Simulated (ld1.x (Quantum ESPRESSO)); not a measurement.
The numbers below are computed, except where a source is named.
# Pseudopotentials across the periodic table

Generated with ld1.x 7.5 (TM, RRKJ, ultrasoft, PAW), atompaw 4.2 or ONCVPSP 4.0.1. The cutoff is in Ry: for ld1.x and atompaw files where the sum of valence levels is converged to 10 mRy in a Bessel basis, for ONCV files where the hardest occupied wave has 1 mHa per electron of residual kinetic energy. The error is the largest all-electron minus pseudo excitation energy over each file’s own four to seven test configurations (ionisations up to +4, promotions, holes and added fractions of an electron), all of which were solved. The labels leave out finer settings (local radius, basis sizes, second energies), which also bear on the numbers. Spin-polarised tests are not counted. The rows are a selection from randomly drawn settings: files with unsolved tests, undetermined cutoffs or missed reference levels are left out.

A true bound ghost makes a file unfit for plane-wave use even where its test errors are small: the radial tests pick states by their node count and pass the ghost by.

```tsv
element	potential	cutoff (Ry)	largest error (meV)	bound ghosts
Ne	ultrasoft, PBE, scalar-relativistic, rc 0.70/1.35/1.40 (spd), local smoothed, core correction yes, reference 2s2 2p6	45	+1741	none
Ni	TM, PBE, scalar-relativistic, rc 1.95/1.25/1.15 (spd), local smoothed, core correction yes, reference 3p6 3d9 4s1 4p0	180	-52	s
Ge	TM, LDA (PZ), scalar-relativistic, rc 1.65/1.60 (sp), local smoothed, core correction yes, reference 4s2 4p2	30	-232	none
Os	RRKJ, PW91, scalar-relativistic, rc 2.60/1.70/1.30 (spd), local s, core correction yes, reference 5p6 5d6 6s1 6p0	90	-946	none
Os	RRKJ, LDA (PZ), fully relativistic, rc 2.55/2.25/3.60 (spd), local s, core correction yes, reference 5d6 6s0 6p0	15	+248	p3/2
Rn	TM, PBE, scalar-relativistic, rc 1.60/1.65 (sp), local s, core correction no, reference 6s2 6p6	55	-122	none
```

Problem. Fill in the row for F: PAW, PBEsol, scalar-relativistic, rc 0.85/1.35/1.25 (spd), local d, core correction yes, reference 2s2 2p5.

Solution. cutoff 40 Ry, largest error -33 meV, bound ghosts: none.

Time and hardware: 7 timed runs behind this needed 1.1 to 3.4 s of wall time each (median 1.6 s), on one thread (processor not recorded).
